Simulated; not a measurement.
A set of 12 reactions (ligand exchange), with CCSD(T)/CBS values in kJ/mol:

```tsv
reaction	ΔE
`CC[SiH2]Br` + H₂Te → `CC[SiH2][TeH]` + HBr	32.5
`CC[O][GeH]([CH3])[F]` + NH₃ → `[CH3][GeH]([NH2])[F]` + `CCO`	28.1
`[OH][Al]([Cl])[O][SiH3]` + CH₃OH → `C[O][Al]([OH])[Cl]` + `O[SiH3]`	26.6
`NC([SiH3])[SiH2]O` + `[OH][Al]([OH])[O][SiH3]` → `[OH][Al]([O][SiH3])[O][SiH3]` + `NC[SiH2]O`	-117.3
`[SiH3]C1C=C1` + `[OH][Mg][Cl]` → `[SiH3][O][Mg][Cl]` + `C1=CC1`	-130.2
`C[NH][AlH][OH]` + HCl → `[OH][AlH][Cl]` + CH₃NH₂	-79.0
`B[SiH](O)F` + `CCCO` → `BOCCC` + `O[SiH2]F`	-184.9
`NC([SiH3])[AsH2]` + `C[SeH]` → `C[Se][AsH2]` + `NC[SiH3]`	-58.6
`CN(C)B[SiH3]` + `OCO` → `OCOB[SiH3]` + `CNC`	31.2
`[O]=[Nb]([OH])([OH])[F]` + NH₃ → `[NH2][Nb](=[O])([OH])[F]` + H₂O	41.4
`B[SiH]1CO1` + `SS` → `SS[SiH]1CO1` + BH₃	-79.5
`CO[Si](F)(S)Cl` + H₂Se → `CO[Si](F)(Cl)[SeH]` + H₂S	0.9
```

Isolated molecules relaxed with PBE0-D4/def2-TZVP; ΔE leaves out vibrations. CCSD(T)/CBS adds triple-zeta CCSD(T) − MP2 to the extrapolated MP2 energy (def2 sets, frozen cores). This one scheme is used for every species. Functionals use def2-TZVPP. B3LYP here is the variant with VWN-RPA as its local correlation; programs differ in this. Elements past krypton have def2 core potentials. For As, Br, Ge, Mg, Nb, Se, Te outer-core shells are correlated without core-valence functions, which leaves a few kJ/mol of doubt a bond. Scalar relativity is left out up to krypton. Each species was taken in one conformer, which may not be the lowest.

Problem. Give the mean, mean absolute and largest difference (level minus CCSD(T)/CBS, kJ/mol) for: PBE-D4, r2SCAN-D4, ωB97X-V, B2PLYP, PBE0, B3LYP, HF/def2-TZVPP, MP2/def2-TZVPP, CCSD/def2-TZVPP, CCSD(T)/def2-TZVPP, HF/def2-QZVPP, MP2/def2-QZVPP, SCS-MP2/def2-QZVPP, CCSD/CBS(def2). (An estimate is asked.)

Solution. Computed: 
```json
{"level": "PBE-D4", "mean": "4.1", "mean absolute": "7.4", "largest": "18.4"}
{"level": "r2SCAN-D4", "mean": "1.2", "mean absolute": "3.7", "largest": "9.6"}
{"level": "ωB97X-V", "mean": "0.8", "mean absolute": "3.2", "largest": "8.1"}
{"level": "B2PLYP", "mean": "-1.0", "mean absolute": "4.1", "largest": "-7.1"}
{"level": "PBE0", "mean": "1.6", "mean absolute": "5.7", "largest": "15.6"}
{"level": "B3LYP", "mean": "-0.6", "mean absolute": "6.2", "largest": "14.6"}
{"level": "HF/def2-TZVPP", "mean": "-6.0", "mean absolute": "12.3", "largest": "-32.7"}
{"level": "MP2/def2-TZVPP", "mean": "-1.0", "mean absolute": "2.8", "largest": "-10.7"}
{"level": "CCSD/def2-TZVPP", "mean": "0.3", "mean absolute": "2.7", "largest": "-6.1"}
{"level": "CCSD(T)/def2-TZVPP", "mean": "1.0", "mean absolute": "1.8", "largest": "4.2"}
{"level": "HF/def2-QZVPP", "mean": "-6.3", "mean absolute": "12.7", "largest": "-34.6"}
{"level": "MP2/def2-QZVPP", "mean": "-1.6", "mean absolute": "2.5", "largest": "-12.0"}
{"level": "SCS-MP2/def2-QZVPP", "mean": "-2.0", "mean absolute": "3.0", "largest": "-8.9"}
{"level": "CCSD/CBS(def2)", "mean": "-0.7", "mean absolute": "1.8", "largest": "-4.8"}
```

The largest T1 diagnostic in the set is 0.022, for `[O]=[Nb]([OH])([OH])[F]` (customary mark 0.02).

CCSD(T)/CBS is a level of theory with its own doubt, and the functionals carry their triple-zeta basis error, so these figures describe this set and don't rank the functionals.

Wall times of runs on species here (2 to 15 atoms): PBE-D4/def2-TZVPP single point (47 runs), 0.2 to 4.5 s each on 2 to 8 threads, plus one NVIDIA H100 GPU for 3 of the runs; r2SCAN-D4/def2-TZVPP single point (47 runs), 0.45 to 10 s each on 2 to 8 threads, plus one NVIDIA H100 GPU for 3 of the runs; wB97X-V/def2-TZVPP single point (47 runs), 0.45 to 16 s each on 2 to 8 threads, plus one NVIDIA H100 GPU for 3 of the runs; MP2/def2-QZVPP single point (32 runs), 3.2 to 43 s each on 2 to 8 threads, plus one NVIDIA H100 GPU for 3 of the runs; PBE0-D4/def2-TZVP relaxation (47 runs), 0.6 s to 2.6 min each on 2 to 8 threads, plus one NVIDIA H100 GPU for 4 of the runs; PBE0-D4/def2-TZVP vibrational analysis (37 runs), 0.8 s to 2.8 min each on 2 to 8 threads. They ran on various AMD EPYC, Arm Neoverse and Intel Xeon processors (where recorded). Some hosts and some GPUs were shared, so the times are rough. The program was a development build.
